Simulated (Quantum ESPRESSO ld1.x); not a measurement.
Input file for ld1.x (Quantum ESPRESSO 7.5):

```
 &input
    zed=100.0,
    iswitch=1,
    rel=1,
    lsd=1,
    dft='SLA-NOC',
    config='[Ar] 3d10 4s2 4p0 5s0',
    verbosity='high',
    prefix='ld1',
    max_out_wfc=37,
    file_charge='ld1.rho',
 /
```

Command: `OMP_NUM_THREADS=1 ld1.x < ld1.in > ld1.out`

Output:

```
     Program LD1 v.7.5 starts

     --------------------------- All-electron run ----------------------------

     scalar relativistic calculation

     atomic number is100.00
     dft =SLA-NOC   lsd =1 sic =0 latt =0  beta=0.20 tr2=1.0E-14
     Exchange-correlation= SLA-NOC
                           (   1   0   0   0   0   0   0)
     mesh =2153 r(mesh) = 100.56757 a.u. xmin = -8.00 dx = 0.00800
     1 Ry =  13.60569312 eV, c = 137.03599908

     n l     nl                  e(Ry)          e(Ha)          e(eV)
     1 0     1S 1( 1.00)  -10851.761454927   -5425.880727464-147645.7361997
     2 0     2S 1( 1.00)   -2372.443875762   -1186.221937881 -32278.7433251
     2 1     2P 1( 3.00)   -1970.667063150    -985.333531575 -26812.2913088
     3 0     3S 1( 1.00)    -850.749220449    -425.374610225 -11575.0328181
     3 1     3P 1( 3.00)    -739.726379319    -369.863189659 -10064.4901120
     3 2     3D 1( 5.00)    -660.750287588    -330.375143794  -8989.9656439
     4 0     4S 1( 1.00)    -423.290283711    -211.645141855  -5759.1577021
     4 1     4P 1( 0.00)    -381.364917794    -190.682458897  -5188.7340394
     5 0     5S 1( 0.00)    -252.616170681    -126.308085341  -3437.0180962
     1 0     1S 2( 1.00)  -10851.761454927   -5425.880727464-147645.7361997
     2 0     2S 2( 1.00)   -2372.443875762   -1186.221937881 -32278.7433251
     2 1     2P 2( 3.00)   -1970.667063150    -985.333531575 -26812.2913088
     3 0     3S 2( 1.00)    -850.749220449    -425.374610225 -11575.0328181
     3 1     3P 2( 3.00)    -739.726379319    -369.863189659 -10064.4901120
     3 2     3D 2( 5.00)    -660.750287588    -330.375143794  -8989.9656439
     4 0     4S 2( 1.00)    -423.290283711    -211.645141855  -5759.1577021
     4 1     4P 2( 0.00)    -381.364917794    -190.682458897  -5188.7340394
     5 0     5S 2( 0.00)    -252.616170681    -126.308085341  -3437.0180962

     final scf error:  9.4E-15 reached in  17 iterations

     Etot =  -60265.459346 Ry,  -30132.729673 Ha, -819953.345781 eV
     Total magnetization:    0.00 Bohr mag.

     Ekin =   75941.867647 Ry,   37970.933823 Ha, 1033241.746388 eV
     Encl = -144150.622980 Ry,  -72075.311490 Ha,-1961269.139757 eV
     Eh   =    8627.011225 Ry,    4313.505613 Ha,  117376.467299 eV
     Exc  =    -683.715238 Ry,    -341.857619 Ha,   -9302.419710 eV

     normalization and overlap integrals

     s(1S/1S) =  1.000000  <r> =   0.0120  <r2> =    0.0002  r(max) =   0.0069
     s(1S/2S) = -0.067364
     s(1S/3S) = -0.029678
     s(1S/4S) = -0.017037
     s(1S/5S) = -0.011449
     s(2S/2S) =  1.000000  <r> =   0.0501  <r2> =    0.0030  r(max) =   0.0422
     s(2S/3S) = -0.019950
     s(2S/4S) = -0.010816
     s(2S/5S) = -0.007127
     s(2P/2P) =  1.000000  <r> =   0.0480  <r2> =    0.0028  r(max) =   0.0371
     s(2P/3P) = -0.014638
     s(2P/4P) = -0.007797
     s(3S/3S) =  1.000000  <r> =   0.1277  <r2> =    0.0187  r(max) =   0.1194
     s(3S/4S) = -0.008242
     s(3S/5S) = -0.005085
     s(3P/3P) =  1.000000  <r> =   0.1330  <r2> =    0.0205  r(max) =   0.1233
     s(3P/4P) = -0.006869
     s(3D/3D) =  1.000000  <r> =   0.1208  <r2> =    0.0169  r(max) =   0.1009
     s(4S/4S) =  1.000000  <r> =   0.2511  <r2> =    0.0711  r(max) =   0.2493
     s(4S/5S) = -0.004304
     s(4P/4P) =  1.000000  <r> =   0.2648  <r2> =    0.0796  r(max) =   0.2658
     s(5S/5S) =  1.000000  <r> =   0.4174  <r2> =    0.1952  r(max) =   0.4364
     s(1S/1S) =  1.000000  <r> =   0.0120  <r2> =    0.0002  r(max) =   0.0069
     s(1S/2S) = -0.067364
     s(1S/3S) = -0.029678
     s(1S/4S) = -0.017037
     s(1S/5S) = -0.011449
     s(2S/2S) =  1.000000  <r> =   0.0501  <r2> =    0.0030  r(max) =   0.0422
     s(2S/3S) = -0.019950
     s(2S/4S) = -0.010816
     s(2S/5S) = -0.007127
     s(2P/2P) =  1.000000  <r> =   0.0480  <r2> =    0.0028  r(max) =   0.0371
     s(2P/3P) = -0.014638
     s(2P/4P) = -0.007797
     s(3S/3S) =  1.000000  <r> =   0.1277  <r2> =    0.0187  r(max) =   0.1194
     s(3S/4S) = -0.008242
     s(3S/5S) = -0.005085
     s(3P/3P) =  1.000000  <r> =   0.1330  <r2> =    0.0205  r(max) =   0.1233
     s(3P/4P) = -0.006869
     s(3D/3D) =  1.000000  <r> =   0.1208  <r2> =    0.0169  r(max) =   0.1009
     s(4S/4S) =  1.000000  <r> =   0.2511  <r2> =    0.0711  r(max) =   0.2493
     s(4S/5S) = -0.004304
     s(4P/4P) =  1.000000  <r> =   0.2648  <r2> =    0.0796  r(max) =   0.2658
     s(5S/5S) =  1.000000  <r> =   0.4174  <r2> =    0.1952  r(max) =   0.4364

     ------------------------ End of All-electron run ------------------------
```

Run on one thread of a shared host, so times are rough (Intel(R) Xeon(R) Processor @ 2.60GHz): 0.72 s of CPU time, 0.75 s wall, 17 iterations on 2153 mesh points.
